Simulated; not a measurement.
Results of a calculation; reference values are marked as such.
The mendelevium ion Md2+ inside a hard spherical wall (all orbitals vanish at R), configuration held at [Rn] 5f13 and not refilled when levels cross. Level of theory: scalar-relativistic Kohn-Sham, r2SCAN, spin-polarised, spherical densities, finite nucleus; open shells are filled with parallel spins first (spin-orbit coupling, left out, can overturn this in heavy ions); meta-GGA in the generalised Kohn-Sham scheme; Fermi nuclear charge, rms radius 5.89 fm (estimated from 0.836 A^(1/3) + 0.57 fm) (a radial shooting solver on a logarithmic mesh with Libxc functionals). Eigenvalues in eV for spin up, with the zero of energy where the potential of the charges vanishes at infinity; a dash marks a level that is unbound or too diffuse for the functional's potential to be trusted. A positive occupied level is held by the wall or, in an anion where self-interaction has pushed it up, behind a barrier. The pressure on the wall is -dE/dV.

R (bohr)  E (hartree)  kinetic (hartree)    e(5d)    e(6s)    e(6p)    e(5f)  e(7s, empty)  e(6d, empty)  pressure (GPa)
free      -35612.0112          43759.025  -159.58  -78.318  -41.163  -20.686       -15.004       -12.439               0
20        -35612.0112          43759.025  -159.58  -78.318  -41.163  -20.686       -15.004       -12.439        < 0.0001
10        -35612.0112          43759.025  -159.58  -78.318  -41.163  -20.686       -15.004       -12.438        < 0.0001
8         -35612.0112          43759.025  -159.58  -78.318  -41.163  -20.685       -14.982       -12.426        0.000364
7         -35612.0111          43759.025  -159.57  -78.315  -41.161  -20.683       -14.904       -12.387         0.00433
6         -35612.0108          43759.029  -159.55  -78.298  -41.146  -20.663       -14.579       -12.238          0.0569
4         -35611.9646          43759.434  -158.48  -77.436  -40.346  -19.681        -8.303        -9.415            17.2
3.5       -35611.8436          43760.356  -156.78  -76.091  -38.970  -18.111        -1.259        -6.184            82.5
3         -35611.3892          43763.372  -152.52  -72.758  -35.199  -14.159        14.432         1.138             428
2.5       -35609.6024          43773.510  -141.99  -64.214  -24.446   -4.226        52.108        19.161            2480

Time and hardware: 10 timed runs behind this needed 0.16 to 0.19 s of wall time each (median 0.18 s), on one thread (processor not recorded).
